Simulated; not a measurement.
The gradient vanishes at this geometry of Zn2H4.

```xyz
6

Zn     0.0000     0.0000    -1.4132
Zn     0.0000     0.0000     1.4132
H      1.5476     0.0000    -1.4010
H     -1.5476     0.0000    -1.4010
H      0.0000     1.5476     1.4010
H      0.0000    -1.5476     1.4010
```
Charge 0, spin multiplicity 1.

**Question.** A frequency calculation with PBE/def2-TZVP, restricted follows. What does it show?

**Answer.** Saddle of order 2, 112i, 112i cm⁻¹. Vibrational wavenumbers (cm⁻¹): 112i, 112i, 70, 230, 587, 644 (the lowest ones). The lowest imaginary mode moves mainly H4, H3. Stepping along it and relaxing lowers the energy by 6.11 kJ/mol: it ends as a unit of H2Zn + H2Zn held by a long Zn2···H3 bond of 2.14 Å, and the point group is then C2v (first-order saddle, 97i cm⁻¹). Further pushes lead 35.67 kJ/mol lower still, to a minimum (planar, 7 bonds (2 H with 2 neighbours, 2 Zn with 4 neighbours); D2h).
